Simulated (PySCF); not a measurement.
Molecule: `InChI=1S/C4H10BBr/c1-4(2,3)5-6/h5H,1-3H3`.

Numbering as in the mapped SMILES `[CH3:1][C:2]([CH3:3])([CH3:4])[BH:5][Br:6]`. Hydrogens are named by the atom that carries them.

Geometry PBE0-D3(BJ)/def2-SVP throughout; GIAO in PySCF, gas phase, one conformer, non-relativistic; equivalent atoms averaged; basis pcSseg-1.

(1) How do the absolute shieldings σ depend on the functional? (ppm; last column core-seconds on shared hosts with different chips, so compare them loosely; the GGAs took longer than the global hybrids here, which isn't the general rule, and the cause wasn't traced)

(2) Which nucleus moves most, in ppm?

Results:

(1) 
```
functional                    kind  C1/C3/C4     C2    B5     Br6  H(B5)  H(C1)/H(C3)/H(C4)  core-s
        HF            Hartree–Fock     164.9  170.7  32.8  2354.8  24.62              30.67      18
       LDA                     LDA     150.0  146.0  -2.8  1863.8  22.69              29.70      32
       PBE                     GGA     150.1  147.2   5.9  1943.2  23.27              30.07      36
      BLYP                     GGA     144.8  141.8   2.5  1934.2  23.61              30.24      36
      BP86                     GGA     149.7  146.6   7.3  1956.9  23.39              30.13      34
      OPBE                     GGA     157.2  155.4  19.5  2019.4  23.40              30.10      35
       KT2                     GGA     154.2  150.5  18.0  2003.7  23.44              30.06      40
       KT3                     GGA     154.0  151.4  21.1  2037.3  23.78              30.21      32
     B97-D                     GGA     149.8  147.9  15.6  2006.4  23.82              30.27      40
     B3LYP           global hybrid     149.8  148.6   7.6  2035.0  23.77              30.29      28
      PBE0           global hybrid     155.7  155.1  12.4  2071.4  23.54              30.18      21
  mPW1PW91           global hybrid     155.0  154.4  12.9  2077.4  23.64              30.22      29
      WP04           global hybrid     143.9  140.6   8.9  2085.4  24.66              30.49      21
     B97-2           global hybrid     155.3  154.9  17.7  2091.3  23.82              30.27      21
 BHandHLYP           global hybrid     155.9  157.3  15.9  2166.1  24.06              30.38      20
 CAM-B3LYP  range-separated hybrid     153.7  153.7   6.7  2073.4  23.72              30.25      29
   wB97X-D  range-separated hybrid     155.9  156.9  16.5  2131.6  23.87              30.30      28
   LC-wPBE  range-separated hybrid     161.3  162.7   9.8  2132.0  23.65              30.26      39
```

(2) Br6 (bromine bonded to B): from 1863.8 ppm with LDA to 2354.8 ppm with HF. The smallest spread is 0.96 ppm, at H(C1)/H(C3)/H(C4). Proton shifts span only some 12 ppm, so a few tenths of a ppm matter as much there as several ppm in carbon.

Relativistic effects, spin–orbit coupling among them, are left out; they matter for Br and for the light atoms bonded to it.
